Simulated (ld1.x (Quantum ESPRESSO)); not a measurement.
**barium: PAW pseudisation with PBE, scalar-relativistic reference atom.**

barium, PAW, made with ld1.x (Quantum ESPRESSO) 7.5 (PBE, scalar-relativistic). Core [Xe], reference 5d0 6s1.75 6p0 (charge +0.25). Waves: 6s (bound): rcut 3.05, rcutus 3.25 bohr; 6s channel at 2.4 Ry: rcut 3.05, rcutus 3.25 bohr; 6p (bound, empty): rcut 3.45, rcutus 4.60 bohr; 6p channel at 0.2 Ry: rcut 3.45, rcutus 4.60 bohr; 5d (bound, empty): rcut 3.65, rcutus 4.70 bohr; 5d channel at 2.6 Ry: rcut 3.65, rcutus 4.70 bohr. Local part: all-electron potential smoothed inside 2.75 bohr (lloc = -1). Core correction: a·sin(br)/r model core, default radius (ld1.x builds one for every PAW set, though the input has nlcc=.false.). Augmentation charge: PSQ, inside the norm-conserving radii.

All-electron outer shells of the reference configuration (PBE, scalar-relativistic, ld1.x):

| shell | level (eV) | outermost node (bohr) | outermost maximum (bohr) |
| --- | --- | --- | --- |
| 5s | -34.99 | 0.80 | 1.47 |
| 5p | -20.04 | 0.86 | 1.67 |
| 6s | -4.27 | 1.96 | 4.05 |
| 5d | -3.20 | 1.00 | 2.46 |
| 6p | -2.12 | 2.35 | 5.21 |

(1) Does the generator finish with these settings?

Results:

(1) No. ld1.x (Quantum ESPRESSO) 7.5 stopped with "new_paw_hamiltonian: negative rho": the spherical valence density built from the smooth waves and the augmentation charge turned negative at some radius.

Time and hardware: the calculation behind this lasted 0.14 s of wall time on one thread (processor not recorded).
